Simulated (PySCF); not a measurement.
**Spinor energies of No⁶⁷⁺ (nobelium, charge +67)**

Start: [Ar] 3d10 4s2 4p5; 4p1/2 filled at m_j = +1/2; 4p3/2 filled at m_j = -3/2, -1/2, +1/2, +3/2. Calculated with PySCF 2.14 in an even-tempered Gaussian basis (15 s from 13 bohr⁻², ratio 2.8; 14 p from 17 bohr⁻², ratio 2.8; 9 d from 30 bohr⁻², ratio 2.8; 4 f from 73 bohr⁻², ratio 3): generalised Hartree-Fock with the X2C-1e Hamiltonian and a Gaussian nucleus; one run each with spin-orbit coupling (SO) screened by Boettger's factors, then bare. This is a chosen level, not necessarily the ground level.

```tsv
spinor shell	electrons	ε, screened SO (eV)	ε, bare SO (eV)	weight of nominal j (bare SO)	rms radius, bare SO (bohr)
1s1/2	2	-154442.6	-154434.8	1.000	0.0129
2s1/2	2	-33716.3	-33713.8	1.000	0.0525
2p1/2	2	-32762.5	-32905.3	1.000	0.0433
2p3/2	4	-26274.3	-26244.8	1.000	0.0544
3s1/2	2	-11855.4	-11854.7	1.000	0.133
3p1/2	2	-11432.4	-11466.5	1.000	0.125
3p3/2	4	-9824.6	-9817.1	1.000	0.146
3d3/2	4	-9209.0	-9230.5	1.000	0.124
3d5/2	6	-8901.2	-8888.4	1.000	0.130
4s1/2	2	-5647.9	-5647.7	1.000	0.278
4p1/2	1	-5477.4	-5488.8	1.000	0.268
4p3/2	4	-4930.3	-4927.7	1.000	0.294
```

```csv
quantity,screened SO,bare SO
E (hartree),-32715.80525,-32724.48517
M_J,1/2,1/2
⟨J²⟩,0.750,0.750
⟨L²⟩,2.287,2.303
⟨S²⟩,1.036,1.052
```

Each row is a mean over spinors that exchange with the open shell spreads, by up to 12.384 eV (3p1/2).

Breit and QED terms are absent; they matter most for the inner s and p1/2 levels.

Densities and radii are taken from the X2C orbitals without a picture-change correction, which distorts them close to the nucleus.
